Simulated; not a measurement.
All-electron atom: the barium ion Ba+ in [Xe] 6s1. Method: scalar-relativistic Kohn-Sham, PBE, spin-polarised, spherical densities, finite nucleus; open shells are filled with parallel spins first (spin-orbit coupling, left out, can overturn this in heavy ions); Fermi nuclear charge, rms radius 4.8378 fm; computed with a radial shooting solver on a logarithmic mesh with Libxc functionals.

Radial electron density D(r) = 4 pi r^2 rho(r):

r (bohr),D(r) (e/bohr),spin D(r)
0.001216,3.368,0.000166
0.001648,5.589,0.000274
0.002251,9.230,0.000450
0.003051,14.69,0.000708
0.004135,22.65,0.00107
0.005604,33.46,0.00154
0.007656,47.01,0.00205
0.01038,60.56,0.00239
0.01406,70.62,0.00226
0.01906,73.17,0.00138
0.02583,68.27,-0.00000479
0.03529,64.19,-0.000568
0.04782,72.75,0.00147
0.06481,90.46,0.00494
0.08784,94.14,0.00436
0.12,76.12,-0.000390
0.1626,70.74,0.00369
0.2204,81.85,0.0110
0.2987,63.07,0.00157
0.4048,31.47,0.00906
0.5531,31.39,0.0221
0.7496,29.16,-0.00249
1.016,14.20,0.0395
1.377,7.860,0.0577
1.881,5.389,-0.0120
2.549,2.176,0.111
3.455,0.6585,0.306
4.682,0.2855,0.262
6.345,0.08348,0.0830
8.669,0.008366,0.00836
11.75,0.0002086,0.000209

D(r) has 4 maxima, at r = 0.0179, 0.0792, 0.224, 0.629 bohr, and minima at 0.0344, 0.148, 0.460 bohr, inside which lie 1.96, 11.16, 28.92 electrons.

Run time: the run behind this needed 7.2 s on one thread (processor not recorded).
